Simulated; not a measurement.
The same hydrogenolysis along the group C, Si, Ge, Sn.

Gas-phase electronic energies from the program, PBE0-D4/def2-TZVP geometries. CCSD(T)/CBS adds triple-zeta CCSD(T) − MP2 to the extrapolated MP2 energy (def2 sets, frozen cores). This one scheme is used for every species. DFT in def2-TZVPP. B3LYP here is the variant with VWN-RPA as its local correlation; programs differ in this. Elements past krypton have def2 core potentials. For Br, Ge, Sn outer-core shells are correlated without core-valence functions, which leaves a few kJ/mol of doubt a bond. Scalar relativity is left out up to krypton.

```json
{"reaction": "`BrC(Br)Br` + H₂ → `BrCBr` + HBr", "LDA (SPW92) (kJ/mol)": "-94", "B2PLYP (kJ/mol)": "-104", "B3LYP-D4 (kJ/mol)": "-99", "CCSD(T)/CBS(def2) (kJ/mol)": "-97"}
{"reaction": "`Br[SiH](Br)Br` + H₂ → `Br[SiH2]Br` + HBr", "LDA (SPW92) (kJ/mol)": "69", "B2PLYP (kJ/mol)": "64", "B3LYP-D4 (kJ/mol)": "69", "CCSD(T)/CBS(def2) (kJ/mol)": "72"}
{"reaction": "`[Br][GeH]([Br])[Br]` + H₂ → `[Br][GeH2][Br]` + HBr", "LDA (SPW92) (kJ/mol)": "52", "B2PLYP (kJ/mol)": "55", "B3LYP-D4 (kJ/mol)": "60", "CCSD(T)/CBS(def2) (kJ/mol)": "58"}
{"reaction": "`[Br][SnH]([Br])[Br]` + H₂ → `[Br][SnH2][Br]` + HBr", "LDA (SPW92) (kJ/mol)": "69", "B2PLYP (kJ/mol)": "77", "B3LYP-D4 (kJ/mol)": "83", "CCSD(T)/CBS(def2) (kJ/mol)": "86"}
```

Largest T1 diagnostic: 0.009, for `[Br][SnH2][Br]`.

Wall times of runs on species here (2 to 5 atoms): PBE0-D4/def2-TZVPP single point (10 runs), 0.05 to 14 s each; PBE0-D4/def2-TZVP vibrational analysis (10 runs), 0.15 s to 4.9 min each. They ran on 2 to 4 threads of various AMD EPYC, Arm Neoverse and Intel Xeon processors (where recorded). Some hosts were shared, so the times are rough. The program was a development build.
